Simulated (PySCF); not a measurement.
AlBr$_{3}$, charge -2, singlet, geometry from GFN2-xTB of the parent state (such geometries of metal compounds can be far from the true shape) (a state made from the parent by changing its charge) (in this run its highest filled SCF level lies above zero, so its values depend strongly on the basis, on diffuse functions most of all); DF-M062X/aug-cc-pVDZ run with PySCF.

PySCF was given this input:
```python
from pyscf import gto, scf, dft

mol = gto.Mole()
mol.atom = '''
    Al   -0.321893    0.114796   -0.204067
    Br   -1.836606   -1.774117    0.108688
    Br    0.352064    2.303548   -1.049828
    Br    1.604102   -0.572070    1.016936
'''
mol.basis = 'aug-cc-pvdz'
mol.charge = -2
mol.spin = 0
mol.verbose = 4
mol.build()

mf = dft.RKS(mol)
mf.xc = 'm062x'
mf = mf.density_fit(auxbasis='def2-universal-jkfit')
mf.kernel()
```

Question: Write the output that PySCF gives for this input, abridged.

Answer: 
```
PySCF version 2.14.0

[INPUT] verbose = 4
[INPUT] num. atoms = 4
[INPUT] num. electrons = 120
[INPUT] charge = -2
[INPUT] spin (= nelec alpha-beta = 2S) = 0
[INPUT] symmetry False subgroup None
[INPUT] Mole.unit = angstrom
[INPUT] Symbol           X                Y                Z      unit          X                Y                Z       unit  Magmom
[INPUT]  1 Al    -0.321893000000   0.114796000000  -0.204067000000 AA   -0.608289611415   0.216933000196  -0.385630741062 Bohr   0.0
[INPUT]  2 Br    -1.836606000000  -1.774117000000   0.108688000000 AA   -3.470682338733  -3.352595242935   0.205390553027 Bohr   0.0
[INPUT]  3 Br     0.352064000000   2.303548000000  -1.049828000000 AA    0.665304538319   4.353074834790  -1.983887397900 Bohr   0.0
[INPUT]  4 Br     1.604102000000  -0.572070000000   1.016936000000 AA    3.031313455867  -1.081055624080   1.921730526211 Bohr   0.0

nuclear repulsion = 779.392753875597
number of shells = 35
number of NR pGTOs = 308
number of NR cGTOs = 135
basis = aug-cc-pvdz
ecp = {}

******** <class 'pyscf.df.df_jk.DFRKS'> ********
method = DFRKS
initial guess = minao
damping factor = 0
level_shift factor = 0
DIIS = <class 'pyscf.scf.diis.CDIIS'>
diis_start_cycle = 1
diis_space = 8
diis_damp = 0
SCF conv_tol = 1e-09
SCF conv_tol_grad = None
SCF max_cycles = 50
direct_scf = False
XC library pyscf.dft.libxc version 7.1.2
    S. Lehtola, C. Steigemann, M. J. T. Oliveira, and M. A. L. Marques,  SoftwareX 7, 1–5 (2018)
XC functionals = m062x
    Y. Zhao and D. G. Truhlar,  Theor. Chem. Acc. 120, 215 (2008)
    Y. Zhao and D. G. Truhlar,  Theor. Chem. Acc. 120, 215 (2008)
radial grids:
    Treutler-Ahlrichs [JCP 102, 346 (1995); DOI:10.1063/1.469408] (M4) radial grids

becke partition: Becke, JCP 88, 2547 (1988); DOI:10.1063/1.454033
pruning grids: <function nwchem_prune>
grids dens level: 3
symmetrized grids: False
atomic radii adjust function: <function treutler_atomic_radii_adjust>
small_rho_cutoff = 0
Set gradient conv threshold to 3.16228e-05
Initial guess from minao.
tot grids = 80456
******** <class 'pyscf.df.df.DF'> ********
auxbasis = def2-universal-jkfit
init E= -7962.05224904535
  HOMO = -0.139238216506568  LUMO = -0.0472406220730923  gap/eV = 2.50338
cycle= 1 E= -7965.0010580631  delta_E= -2.95  |g|= 0.377  |ddm|= 2.42
  HOMO = 0.18730063253549  LUMO = 0.199557105317789  gap/eV = 0.33352
cycle= 2 E= -7965.01740094941  delta_E= -0.0163  |g|= 0.436  |ddm|= 19.3
  HOMO = 0.125527858886759  LUMO = 0.184711334159711  gap/eV = 1.61046
cycle= 3 E= -7965.08287527197  delta_E= -0.0655  |g|= 0.068  |ddm|= 11.4
  HOMO = 0.127109580930967  LUMO = 0.188589064207211  gap/eV = 1.67294
cycle= 4 E= -7965.08451605715  delta_E= -0.00164  |g|= 0.0348  |ddm|= 0.613
  HOMO = 0.11945229473122  LUMO = 0.188368464665122  gap/eV = 1.87530
cycle= 5 E= -7965.08514957136  delta_E= -0.000634  |g|= 0.00747  |ddm|=  0.6
  HOMO = 0.118085610656949  LUMO = 0.188049330094207  gap/eV = 1.90381
cycle= 6 E= -7965.08524430006  delta_E= -9.47e-05  |g|= 0.00347  |ddm|= 0.231
  HOMO = 0.11757282606636  LUMO = 0.187581377462095  gap/eV = 1.90503
cycle= 7 E= -7965.08526699104  delta_E= -2.27e-05  |g|= 0.00205  |ddm|= 0.146
  HOMO = 0.116992689235902  LUMO = 0.186671438087916  gap/eV = 1.89606
cycle= 8 E= -7965.08528065457  delta_E= -1.37e-05  |g|= 0.000971  |ddm|= 0.178
  HOMO = 0.116576958798808  LUMO = 0.186143700150303  gap/eV = 1.89301
cycle= 9 E= -7965.08528423759  delta_E= -3.58e-06  |g|= 0.000262  |ddm|= 0.0957
  HOMO = 0.116516666851481  LUMO = 0.185958474870037  gap/eV = 1.88961
cycle= 10 E= -7965.08528463608  delta_E= -3.98e-07  |g|= 0.000129  |ddm|= 0.0258
  HOMO = 0.116533522101759  LUMO = 0.185887454752257  gap/eV = 1.88722
cycle= 11 E= -7965.08528471283  delta_E= -7.67e-08  |g|= 5.08e-05  |ddm|= 0.0101
  HOMO = 0.11653242193081  LUMO = 0.18585423591317  gap/eV = 1.88634
cycle= 12 E= -7965.08528473581  delta_E= -2.3e-08  |g|= 2.96e-05  |ddm|= 0.00697
  HOMO = 0.116529238359127  LUMO = 0.185833314619861  gap/eV = 1.88586
cycle= 13 E= -7965.08528474025  delta_E= -4.43e-09  |g|= 1.36e-05  |ddm|= 0.0037
  HOMO = 0.1165342665372  LUMO = 0.185831691842878  gap/eV = 1.88568
cycle= 14 E= -7965.0852847407  delta_E= -4.55e-10  |g|= 5.3e-06  |ddm|= 0.00213
  HOMO = 0.116535454752832  LUMO = 0.185832794343724  gap/eV = 1.88568
Extra cycle  E= -7965.08528474074  delta_E= -3.82e-11  |g|= 4.59e-06  |ddm|= 0.000273
converged SCF energy = -7965.08528474074
```
